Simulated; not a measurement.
`[OH][Sn]([F])([Cl])[Br]`. The species carries charge 0 and has multiplicity 1. Sn takes the def2 core potential.

Z-matrix (Å, degrees):
```
Sn
F 1 1.899
Cl 1 2.277 2 107.5
O 1 1.929 2 108.2 3 116.3
Br 1 2.435 2 106.7 3 -122.1
H 4 0.962 1 113.2 2 75.7
```

List the harmonic frequencies (cm⁻¹, unscaled) at PBE0-D4/def2-TZVP. (Best estimate.)

The program gave: 30, 90, 125, 140, 163, 179, 274, 405, 642, 664, 884, 3872.

Is this a minimum?

Yes, all 12 modes are real.

Give the ideal-gas thermochemistry at 298.15 K and 1 bar (rigid rotor, harmonic oscillator; point group C1, symmetry number 1).

Zero-point energy 44.7 kJ/mol; H(298) − E = 68.4 kJ/mol; entropy 401.8 J/(mol·K), of which translation 178.7, rotation 124.5, vibration 98.6; G(298) − E = -51.4 kJ/mol. Modes under 100 cm⁻¹ are hindered rotations or soft bends, so the harmonic entropy is rough.

And at 400, 500, 600, 800 and 1000 K?


| T (K) | H − E (kJ/mol) | S (J/mol/K) | G − E (kJ/mol) |
| --- | --- | --- | --- |
| 400 | 79.5 | 433.6 | -94.0 |
| 500 | 90.8 | 458.9 | -138.6 |
| 600 | 102.5 | 480.2 | -185.6 |
| 800 | 126.4 | 514.6 | -285.2 |
| 1000 | 150.8 | 541.8 | -391.0 |

Wall-clock times of runs on this molecule (6 atoms): PBE0-D4/def2-TZVP vibrational analysis, 2 min; PBE0-D4/def2-TZVP relaxation, 3.7 min. They ran on 4 threads of Arm Neoverse V2. The hosts were shared with other jobs. The program was a development build.
